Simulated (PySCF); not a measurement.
PySCF input (M06-2X/def2-TZVPD):

```python
from pyscf import gto, scf, dft

mol = gto.M(
    atom='''
    C     1.86876872    0.04638959   -0.53613700
    C     0.61395584   -0.26613624   -0.00840916
    C    -0.64956127    0.22916810   -0.25195757
    O    -1.73327986   -0.08215554    0.64450391
    H     1.97774816    0.77605198   -1.33489621
    H     2.70547359   -0.62525058   -0.37841544
    H     0.61342020   -1.06267994    0.74415374
    H    -0.83846975    1.10245060   -0.87304276
    H    -1.59091320    0.41014369    1.46519168
    ''',
    basis='def2-tzvpd',
    charge=-1,
    spin=0,
    verbose=4,
)

mf = dft.RKS(mol, xc='m062x').density_fit(auxbasis='def2-universal-jkfit')
mf.grids.level = 4
mf.conv_tol = 1e-9
mf.max_cycle = 100
mf.max_memory = 1500
mf.kernel()
if not mf.converged:
    mf = mf.newton()
    mf.kernel(mf.make_rdm1())
mf.analyze()
```

End of the output:

```
Extra cycle  E= -192.471670840895  delta_E= -2.32e-11  |g|= 2.99e-06  |ddm|= 0.000224
converged SCF energy = -192.471670840895
**** SCF Summaries ****
Total Energy =                        -192.471670840894774
Nuclear Repulsion Energy =             107.185807993493768
One-electron Energy =                 -479.359976224537093
Two-electron Energy =                  179.702497390148551
Two-electron Coulomb Energy =          206.514335471634212
DFT Exchange-Correlation Energy =      -26.811838081485668
HOMO-LUMO gap [eV] =                     3.465865497706602
**** MO energy ****
MO #1   energy= -19.4417482585438  occ= 2
MO #2   energy= -10.3347473275784  occ= 2
MO #3   energy= -10.3284050122609  occ= 2
MO #4   energy= -10.2852080946775  occ= 2
MO #5   energy= -0.94185169327843  occ= 2
MO #6   energy= -0.648280454022732 occ= 2
MO #7   energy= -0.523790175462814 occ= 2
MO #8   energy= -0.425884528474228 occ= 2
MO #9   energy= -0.373739410419603 occ= 2
MO #10  energy= -0.300811477858594 occ= 2
MO #11  energy= -0.296075281544729 occ= 2
MO #12  energy= -0.245166492225128 occ= 2
MO #13  energy= -0.205312623697907 occ= 2
MO #14  energy= -0.171760246352566 occ= 2
MO #15  energy= -0.137185778165719 occ= 2
MO #16  energy= 0.0183970154207351 occ= 2
MO #17  energy= 0.145765224271223  occ= 0
MO #18  energy= 0.175153803858245  occ= 0
MO #19  energy= 0.179730941436896  occ= 0
MO #20  energy= 0.190783000772376  occ= 0
MO #21  energy= 0.206915398076176  occ= 0
MO #22  energy= 0.221426649431683  occ= 0
MO #23  energy= 0.247243910208875  occ= 0
MO #24  energy= 0.264945423442179  occ= 0
MO #25  energy= 0.26715902439086   occ= 0
MO #26  energy= 0.284142037003463  occ= 0
MO #27  energy= 0.301447844567954  occ= 0
MO #28  energy= 0.322588425167291  occ= 0
MO #29  energy= 0.332709399791564  occ= 0
MO #30  energy= 0.350163734690184  occ= 0
MO #31  energy= 0.361592324077586  occ= 0
MO #32  energy= 0.366528765370811  occ= 0
MO #33  energy= 0.371044966957105  occ= 0
MO #34  energy= 0.381316462206332  occ= 0
MO #35  energy= 0.393358688368006  occ= 0
MO #36  energy= 0.409307617864522  occ= 0
MO #37  energy= 0.415384411892614  occ= 0
MO #38  energy= 0.421463534487534  occ= 0
MO #39  energy= 0.425594369827852  occ= 0
MO #40  energy= 0.445322672906528  occ= 0
MO #41  energy= 0.449553100881251  occ= 0
MO #42  energy= 0.457550101930776  occ= 0
MO #43  energy= 0.464714899780105  occ= 0
MO #44  energy= 0.478093101725614  occ= 0
MO #45  energy= 0.491017471841258  occ= 0
MO #46  energy= 0.500394077976462  occ= 0
MO #47  energy= 0.508070327319229  occ= 0
MO #48  energy= 0.518708084555703  occ= 0
MO #49  energy= 0.534950915787971  occ= 0
MO #50  energy= 0.544510113512795  occ= 0
MO #51  energy= 0.54919216575142   occ= 0
MO #52  energy= 0.555739142333897  occ= 0
MO #53  energy= 0.573248832730374  occ= 0
MO #54  energy= 0.573820569747919  occ= 0
MO #55  energy= 0.588239735492927  occ= 0
MO #56  energy= 0.595507155699469  occ= 0
MO #57  energy= 0.597253361439002  occ= 0
MO #58  energy= 0.625801769661843  occ= 0
MO #59  energy= 0.635008791311085  occ= 0
MO #60  energy= 0.645270867376149  occ= 0
MO #61  energy= 0.6537432038537    occ= 0
MO #62  energy= 0.678818021142339  occ= 0
MO #63  energy= 0.683532576628303  occ= 0
MO #64  energy= 0.699600615924883  occ= 0
MO #65  energy= 0.718743725814775  occ= 0
MO #66  energy= 0.726279143660645  occ= 0
MO #67  energy= 0.741429637412354  occ= 0
MO #68  energy= 0.766112838681835  occ= 0
MO #69  energy= 0.788166479925856  occ= 0
MO #70  energy= 0.81017519052217   occ= 0
MO #71  energy= 0.83115754403963   occ= 0
MO #72  energy= 0.856433303786185  occ= 0
MO #73  energy= 0.85965215771531   occ= 0
MO #74  energy= 0.876885830285982  occ= 0
MO #75  energy= 0.892233366060445  occ= 0
MO #76  energy= 0.908715021682051  occ= 0
MO #77  energy= 0.928047661347644  occ= 0
MO #78  energy= 0.93186243584719   occ= 0
MO #79  energy= 0.94432896263545   occ= 0
MO #80  energy= 0.95498887392689   occ= 0
MO #81  energy= 0.985260343811645  occ= 0
MO #82  energy= 0.997098525129671  occ= 0
MO #83  energy= 1.02223823974978   occ= 0
MO #84  energy= 1.03913292958843   occ= 0
MO #85  energy= 1.05725304245469   occ= 0
MO #86  energy= 1.09452343975534   occ= 0
MO #87  energy= 1.11880974491598   occ= 0
MO #88  energy= 1.14840519686404   occ= 0
MO #89  energy= 1.15343371652633   occ= 0
MO #90  energy= 1.20058590398115   occ= 0
MO #91  energy= 1.24294859949898   occ= 0
MO #92  energy= 1.26623547017182   occ= 0
MO #93  energy= 1.30838342220239   occ= 0
MO #94  energy= 1.36109261539106   occ= 0
MO #95  energy= 1.37405815551417   occ= 0
MO #96  energy= 1.40871304284022   occ= 0
MO #97  energy= 1.47119021856507   occ= 0
MO #98  energy= 1.48631911094894   occ= 0
MO #99  energy= 1.5346635396546    occ= 0
MO #100 energy= 1.54416897806786   occ= 0
MO #101 energy= 1.6490252408328    occ= 0
MO #102 energy= 1.69076179486277   occ= 0
MO #103 energy= 1.73870821576605   occ= 0
MO #104 energy= 1.83596557056959   occ= 0
MO #105 energy= 1.87275839655642   occ= 0
MO #106 energy= 1.92641473176991   occ= 0
MO #107 energy= 1.98170452094621   occ= 0
[...]
```

It need not be the lowest isomer of its formula. Whether it binds its extra electron was not tested at this geometry.
